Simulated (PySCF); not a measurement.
Isomers of C7H10O2, one conformer each; single-point electronic energies without zero-point terms and without any empirical dispersion term.

Computed with PySCF at CAM-B3LYP/def2-SVPD, non-relativistic, each on one gas-phase PBE0-D3(BJ)/def2-SVP geometry that isn't relaxed in the solvent. The solvent is an IEF-PCM continuum (cavity from Bondi-type radii × 1.2). The model holds no explicit solvent molecules, cavitation or dispersion.

| isomer | relative energy, gas (kcal/mol) | dipole (D) |
| --- | --- | --- |
| `C=C1C[C@@H](C(=O)O)[C@@H]1C` | 0.0 | 1.74 |
| `O(C(C#CCCC)=O)C` | 24.2 | 2.24 |

Task: How do the relative energies look in dimethylsulfoxide (ε = 46.83)?

Result: 
```json
{"isomer": "`C=C1C[C@@H](C(=O)O)[C@@H]1C`", "relative energy, solvent (kcal/mol)": "0.0", "E(solvent) − E(gas) (kcal/mol)": "-7.3", "dipole in solvent (D)": "2.31"}
{"isomer": "`O(C(C#CCCC)=O)C`", "relative energy, solvent (kcal/mol)": "25.1", "E(solvent) − E(gas) (kcal/mol)": "-6.5", "dipole in solvent (D)": "3.14"}
```

The order is unchanged. Conformers: `[CH2:1]=[C:2]1[CH2:3][C@@H:4]([C:5](=[O:6])[OH:7])[C@@H:8]1[CH3:9]` with C3–C4–C5–O6 9°, C4–C5–O7–H -177°, C1–C2–C3–C4 -155°, C2–C3–C4–C5 -134°, C3–C4–C8–C9 139°, C1–C2–C8–C4 155°; `[CH3:1][CH2:2][CH2:3][C:4]#[C:5][C:6](=[O:7])[O:8][CH3:9]` with C1–C2–C3–C4 62°, C5–C6–O8–C9 179°. `C=C1C[C@@H](C(=O)O)[C@@H]1C` gains most from the continuum, while `O(C(C#CCCC)=O)C` has the largest gas-phase dipole. The gains span 0.8 kcal/mol, the gas-phase energies 24.2 kcal/mol.

Time and hardware: 4 timed runs behind this (TDDFT CAM-B3LYP/def2-SVPD; inputs of 19 atoms) took 1.7 to 3.3 min of wall time each, on one thread (processor not recorded).
